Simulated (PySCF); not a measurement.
C2H6N (SMILES C[CH]N), doublet, at a GFN2-xTB geometry.

Here is a job for PySCF.
```python
from pyscf import gto, scf, dft

mol = gto.Mole()
mol.atom = '''
    C     1.23129600   -0.25669769   -0.09655273
    C    -0.05799116    0.17393746    0.49940779
    N    -1.20100732    0.14966202   -0.31016964
    H     1.64723200    0.48863493   -0.78864494
    H     1.96813276   -0.42204686    0.68733552
    H     1.10338449   -1.18365188   -0.65721155
    H    -0.05524989    0.94758192    1.24931036
    H    -2.06668125    0.26362547    0.19896649
    H    -1.22959588   -0.64521633   -0.93569883
'''
mol.basis = '6-31g*'
mol.spin = 1
mol.verbose = 4
mol.build()

mf = dft.UKS(mol)
mf.xc = 'r2scan'
mf.kernel()
mf.analyze()
```

### Question
What is the computed dipole moment (PySCF with R2SCAN/6-31G*)?

### Answer
1.05 D

### Question
Estimate the HOMO energy that R2SCAN/6-31G* returns for this input.

### Answer
-2.75 eV

These values belong to the state on which the SCF converged, which isn't shown to be the lowest.

### Question
Roughly what does it cost on one core?

### Answer
about 10 core-seconds (a rough figure).
